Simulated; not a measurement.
Reactions of C$_{4}$H$_{8}$O, SMILES `C=C(C)CO`.

Gas-phase electronic energies from the program, PBE0-D4/def2-TZVP geometries. CCSD(T)/CBS adds triple-zeta CCSD(T) − MP2 to the extrapolated MP2 energy (def2 sets, frozen cores). This one scheme is used for every species, atoms too. Open shells (•) are unrestricted, without spin–orbit coupling. Spin–orbit coupling would lower the free atoms: a little for C, O. One conformer a species, not always the lowest.

Question: Order these by ΔE at CCSD(T)/CBS, lowest first. (An estimate is asked.)
A. `C=C(C)CO` → `CC1(C)CO1`
B. `C=C(C)CO` + `C#CC` → `C=C(C)C#CC` + CH₃OH
C. `C=C(C)CO` → `C=CCCO`
D. `C=C(C)CO` + H₂ → `C=CCO` + CH₄
E. `C=C(C)CO` → 4 C• + 8 H• + O•
F. `C=C(C)CO` + H₂ → isobutene + H₂O
G. `C=C(C)CO` + `CBCO` → `CBCOC` + `C=CCO`

Answer: F (-26.3 kcal/mol), D (-12.7 kcal/mol), B (-2.6 kcal/mol), C (+2.9 kcal/mol), A (+7.0 kcal/mol), G (+11.9 kcal/mol), E (+1255.2 kcal/mol).

Largest T1 diagnostic: 0.011, for `C#CC`.

Wall times of runs on species here: PBE0-D4/def2-TZVP vibrational analysis (8 runs), 0.15 s to 2 min each. They ran on 2 to 4 threads of Arm Neoverse V1 or Arm Neoverse V2 (where recorded). Some shared hosts; development build.
